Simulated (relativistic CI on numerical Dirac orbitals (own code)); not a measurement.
**Ra XIV: computed level list**

Computed by Dirac-Coulomb-Breit CI, separate exchange-only KLI orbitals for each configuration, a model potential for QED, unscaled Slater integrals (own radial code, finite nucleus).

CI space (outside the closed core [Kr] 4d10 4f14): 5s2.5p6.5d7, 5s2.5p6.5d6.5f, 5s2.5p5.5d8, 5s2.5p6.5d6.6s, 5s2.5p6.5d6.6p, 5s2.5p6.5d6.5g, 5s.5p6.5d8, 5s2.5p6.5d5.6s.6p, 5s2.5p5.5d7.5f, 5s2.5p6.5d5.5f.6s, 5s2.5p6.5d6.6d, 5s2.5p6.5d6.7s, 5s2.5p5.5d7.5g, 5s2.5p5.5d7.6s, 5s2.5p6.5d6.7p, 5s.5p6.5d7.5f, 5s2.5p6.5d6.6f, 5s2.5p6.5d6.8s, 5s2.5p6.5d6.8p, 5s2.5p6.5d6.7f, 5s2.5p6.5d5.6s2, 5s2.5p6.5d4.5f.6s2, 5s2.5p6.5d4.6s2.6p, 5s2.5p6.5d4.5g.6s2, 5p6.5d9, 5p5.5d10. Double excitations out of closed p, d and f shells are left out; levels of such configurations are missing from the list, as are those of other unlisted configurations, and high levels can miss mixing partners. These lack a partner that the ground configuration has and come out too high: 5s2.5p5.5d7.5f, 5s2.5p5.5d7.5g, 5s2.5p5.5d7.6s.

The lowest level is 5s2.5p6.5d7 4F_9/2, with 68 % of that term; Hund's rules for 5s2.5p6.5d7 give 4F with J = 9/2, in agreement.

| No. | Configuration | Term | J | E (cm⁻¹) | % | jj configuration (%) |
| --- | --- | --- | --- | --- | --- | --- |
| 1 | 5s2.5p6.5d7 | 4F | 9/2 | 0 | 68 | 5d5/2^3 (94) |
| 2 | 5s2.5p6.5d7 | 2P | 3/2 | 20213 | 48 | 5d5/2^3 (96) |
| 3 | 5s2.5p6.5d7 | 2D | 5/2 | 29549 | 42 | 5d5/2^3 (87) |
| 4 | 5s2.5p6.5d7 | 4F | 7/2 | 45155 | 89 | 5d3/2^3 5d5/2^4 (96) |
| 5 | 5s2.5p6.5d7 | 2G | 9/2 | 58732 | 37 | 5d3/2^3 5d5/2^4 (93) |
| 6 | 5s2.5p6.5d7 | 4F | 3/2 | 60407 | 40 | 5d3/2^3 5d5/2^4 (95) |
| 7 | 5s2.5p6.5d7 | 4P | 5/2 | 62093 | 60 | 5d3/2^3 5d5/2^4 (91) |
| 8 | 5s2.5p6.5d7 | 4P | 1/2 | 67304 | 56 | 5d3/2^3 5d5/2^4 (98) |
| 9 | 5s2.5p6.5d7 | 2H | 11/2 | 71086 | 99 | 5d3/2^3 5d5/2^4 (99) |
| 10 | 5s2.5p6.5d7 | 2G | 7/2 | 78925 | 59 | 5d3/2^3 5d5/2^4 (90) |
| 11 | 5s2.5p6.5d7 | 2F | 5/2 | 89515 | 73 | 5d3/2^3 5d5/2^4 (91) |
| 12 | 5s2.5p6.5d7 | 2D | 5/2 | 106542 | 46 | 5d3/2^2 5d5/2^5 (91) |
| 13 | 5s2.5p6.5d7 | 4F | 3/2 | 106870 | 37 | 5d3/2^2 5d5/2^5 (75) |
| 14 | 5s2.5p6.5d7 | 2H | 9/2 | 118668 | 61 | 5d3/2^2 5d5/2^5 (98) |
| 15 | 5s2.5p6.5d7 | 2P | 1/2 | 118943 | 56 | 5d3/2^2 5d5/2^5 (98) |
| 16 | 5s2.5p6.5d7 | 2D | 3/2 | 119282 | 65 | 5d3/2^3 5d5/2^4 (74) |
| 17 | 5s2.5p6.5d7 | 2F | 7/2 | 126264 | 62 | 5d3/2^2 5d5/2^5 (88) |
| 18 | 5s2.5p6.5d7 | 2D | 5/2 | 165705 | 78 | 5d3/2^2 5d5/2^5 (93) |
| 19 | 5s2.5p6.5d7 | 2D | 3/2 | 177958 | 65 | 5d3/2 5d5/2^6 (89) |
| 20 | 5d6(5D).6s | 6D | 9/2 | 513174 | 57 | 5d5/2^2 6s (82) |
| 21 | 5d6(5D).6s | 4D | 7/2 | 528134 | 26 | 5d5/2^2 6s (87) |
| 22 | 5d6(3P).6s | 4P | 5/2 | 528280 | 42 | 5d5/2^2 6s (84) |
| 23 | 5d6(3P).6s | 2P | 3/2 | 536747 | 23 | 5d5/2^2 6s (84) |
| 24 | 5d6(5D).6s | 6D | 1/2 | 549861 | 43 | 5d5/2^2 6s (56) |
| 25 | 5d6(5D).6s | 6D | 7/2 | 552800 | 64 | 5d3/2^3 5d5/2^3 6s (79) |
| 26 | 5d6(5D).6s | 6D | 9/2 | 562860 | 29 | 5d3/2^3 5d5/2^3 6s (80) |
| 27 | 5d6(5D).6s | 6D | 3/2 | 565274 | 42 | 5d3/2^3 5d5/2^3 6s (79) |
| 28 | 5d6(5D).6s | 4D | 5/2 | 567618 | 45 | 5d3/2^3 5d5/2^3 6s (87) |
| 29 | 5d6(5D).6s | 4D | 7/2 | 572082 | 43 | 5d3/2^3 5d5/2^3 6s (97) |
| 30 | 5d6(5D).6s | 4D | 1/2 | 573238 | 52 | 5d3/2^3 5d5/2^3 6s (80) |

Energies count from the lowest computed level. Percentages are summed over parent terms; the parents shown are those of the largest component, closed shells are left out there. Filled j subshells are mostly left out of the jj labels.

The mean weight of the leading LS term, summed over parents, in these 30 levels is 54 %, and that of the leading jj configuration (from the same eigenvectors) 88 %, so jj coupling describes them better and the LS labels are nominal.

At this charge energies of transitions that change n are usually good to better than 1 %, and those within a shell (Δn = 0) to a few per cent. Terms inside the open d or f shell come out 10 to 20 % too wide with unscaled integrals. Levels and lines within the n = 5 or 6 shells can be off by up to 10 % or somewhat more, and those that change n by about 2 %, since core polarisation is missing.

LS names give the leading component of a level, which can be under half, so a name can repeat, a term be missing and a line seem to break the LS rules.

The run behind this took 9.4 s of wall time on one thread of Arm Neoverse V1. The host was shared with other jobs, which can slow a run.
